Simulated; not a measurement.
`C=[C]([AlH2])[SiH2]S` + `CCN` → `CC[NH][AlH2]` + `C=C[SiH2]S`  (ligand exchange at the Al–C bond)

Isolated molecules relaxed with PBE0-D4/def2-TZVP; ΔE leaves out vibrations. CCSD(T)/CBS adds triple-zeta CCSD(T) − MP2 to the extrapolated MP2 energy (def2 sets, frozen cores). DFT in def2-TZVPP. Each species was taken in one conformer, which may not be the lowest. Close contacts that the SMILES don't draw, and that count in the energies: S···Al 2.57 Å in `C=[C]([AlH2])[SiH2]S`.

`C=[C]([AlH2])[SiH2]S`:

```xyz
12

C    -1.917    0.313   -0.594
C    -0.610    0.115   -0.414
Al    0.964    1.344   -0.402
Si    0.180   -1.426    0.195
S     1.942   -0.473    1.136
H    -2.671   -0.462   -0.452
H    -2.319    1.280   -0.896
H     0.906    2.650    0.506
H     1.958    1.237   -1.640
H    -0.501   -2.280    1.205
H     0.814   -2.279   -0.842
H     1.255   -0.021    2.200
```

`CCN`:

Z-matrix (Å, degrees):
```
C
C 1 1.521
H 1 1.094 2 110.9
H 1 1.094 2 111.5 3 120.1
H 1 1.094 2 110.9 3 -119.7
N 2 1.454 1 115.8 3 59.8
H 2 1.095 1 109.6 3 -178.0
H 2 1.095 1 109.6 3 -62.3
H 6 1.013 2 110.3 1 -58.7
H 6 1.013 2 110.3 1 58.7
```

`CC[NH][AlH2]`:

```xyz
12

C     1.549   -0.740   -0.123
C     0.661    0.470    0.106
N    -0.672    0.125    0.555
Al   -2.217    0.414   -0.255
H     2.547   -0.440   -0.453
H     1.117   -1.399   -0.880
H     1.662   -1.319    0.798
H     1.148    1.145    0.823
H     0.571    1.037   -0.827
H    -0.653   -0.362    1.440
H    -3.532   -0.093    0.467
H    -2.180    1.163   -1.651
```

`C=C[SiH2]S`:

```xyz
10

C     1.255    0.556    1.093
C     0.067   -0.014    0.902
Si   -0.892    0.216   -0.667
S    -1.267   -1.644   -1.658
H     1.710    1.191    0.337
H     1.825    0.418    2.007
H    -0.343   -0.647    1.687
H    -0.129    1.155   -1.532
H    -2.257    0.746   -0.418
H     0.032   -1.977   -1.751
```

CCSD(T)/CBS gives -69.2 kJ/mol.

Question: Another level gave -62.4 kJ/mol. Which?
A. BHLYP/def2-TZVPP
B. ωB97X-V/def2-TZVPP
C. CAM-B3LYP-D4/def2-TZVPP
D. r2SCANh-D4/def2-TZVPP

Answer: D. r2SCANh-D4 -62.4, ωB97X-V -67.8, CAM-B3LYP-D4 -77.5, BHLYP -82.5 kJ/mol.

Largest T1 diagnostic among the species: 0.012.

The D4 term adds +8.2 kJ/mol with B3LYP and +4.2 kJ/mol with PBE0; it sums over pairs of atoms, weighted by their polarisabilities, and B3LYP, whose exchange is more repulsive, gets the larger term. In def2-TZVPP, CCSD(T) changes the Hartree–Fock value by +23.0 kJ/mol (the triples alone add +4.7 kJ/mol) and MP2 changes it by +23.4 kJ/mol.

B3LYP here is the variant with VWN-RPA as its local correlation; programs differ in this.

CCSD(T)/CBS has its own doubt, a few kJ/mol and more with outer-core shells, so smaller differences from it don't rank the levels.

Wall-clock times of runs on species here (10 to 12 atoms): PBE0-D4/def2-TZVPP single point (4 runs), 1.2 to 4.7 s each; CAM-B3LYP-D4/def2-TZVPP single point (4 runs), 1.4 to 6 s each; r2SCANh-D4/def2-TZVPP single point (4 runs), 1.8 to 8 s each; wB97X-V/def2-TZVPP single point (4 runs), 3.1 to 14 s each; CCSD(T)/def2-TZVPP single point (4 runs), 19 s to 10 min each; PBE0-D4/def2-TZVP vibrational analysis (4 runs), 47 s to 3.7 min each. They ran on 2 to 4 threads of Arm Neoverse V1 or Arm Neoverse V2 (where recorded). Some hosts were shared with other jobs. The program was a development build.
